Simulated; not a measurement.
# Which is lower?

The two ends of one reaction step of C3H12SeSi, closed shell (PBE0-D4/def2-TZVP).

A:

Si1  (0.406, -0.347, 0.112)
H2  (-0.616, -1.171, 0.835)
C3  (0.682, 1.232, 1.078)
C4  (1.986, -1.347, 0.007)
C5  (-0.250, 0.038, -1.598)
H6  (-2.590, -0.132, 1.061)
Se7  (-3.561, 0.960, 0.912)
H8  (1.021, 1.022, 2.096)
H9  (1.441, 1.853, 0.594)
H10  (-0.239, 1.817, 1.140)
H11  (2.362, -1.596, 1.003)
H12  (1.826, -2.282, -0.535)
H13  (2.766, -0.786, -0.515)
H14  (0.477, 0.622, -2.169)
H15  (-1.173, 0.621, -1.536)
H16  (-0.461, -0.876, -2.159)
H17  (-4.079, 0.373, -0.328)
(Å)

B:

```
17
angstrom
Si -0.1223 0.2220 -0.3112
H -0.4086 -1.7032 3.4272
C 0.4835 1.3921 1.0129
C 0.8553 -1.3703 -0.3068
C -0.0501 1.0196 -1.9995
H -0.8741 -1.5504 2.8618
Se -2.3112 -0.2030 0.2634
H 0.4341 0.9290 2.0008
H 1.5241 1.6692 0.8206
H -0.1102 2.3088 1.0340
H 0.8163 -1.8501 0.6730
H 0.4634 -2.0746 -1.0444
H 1.9033 -1.1737 -0.5535
H 0.9851 1.2495 -2.2704
H -0.6251 1.9478 -2.0165
H -0.4592 0.3560 -2.7650
H -2.5043 -1.1687 -0.8265
```

Program: an electronic-structure code. Basis: def2-TZVPP. Cores are frozen in the correlated methods. Filled d shells of the heavier atoms are correlated. The def2 sets are not built for correlating such inner shells, so the correlated values are less sure here. B3LYP uses VWN-RPA correlation.

Task: Which structure is lower at CCSD(T), and by how much? (Judge from chemistry; the value comes from the calculation.)

Result: By the calculation: B, by 0.473 eV (electronic energy, against the other). By their contacts, A is a complex of C₃H₁₀Si (C[SiH](C)C) + H₂Se and B is a complex of C₃H₁₀SeSi ([CH3][Si]([CH3])([CH3])[SeH]) + H₂.

All methods give the same order:

```tsv
method	E(B) − E(A) (eV)
SPW92	-0.458
PBE-D4	-0.534
BLYP-D4	-0.497
r2SCAN-D4	-0.534
B97M-V	-0.422
PBE0-D4	-0.522
B3LYP-D4	-0.479
r2SCAN0-D4	-0.524
BHLYP-D4	-0.466
CAM-B3LYP-D4	-0.414
wB97X-V	-0.469
wB97M-V	-0.494
B2PLYP	-0.453
PBE-QIDH	-0.528
RPA on PBE	-0.425
HF	-0.314
MP2	-0.596
CCSD	-0.429
CCSD(T)	-0.473
```

T1 diagnostic: at most 0.009.

Labels in which every atom is bracketed show which atoms are joined, not bond orders.

For scale, one of the runs: CCSD(T)/def2-TZVPP, 351 basis functions, launched by `dft run in.yaml --threads 5 --pin off --events-out ev --progress --plain --max-ram 66560MiB --backend cuda --devices 0, --max-vram 37GiB`. Hardware: 5 CPU threads of an AMD EPYC 7R13 and a share of one NVIDIA H100, shared host. Wall time 17 s; peak host memory 0.87 GiB.
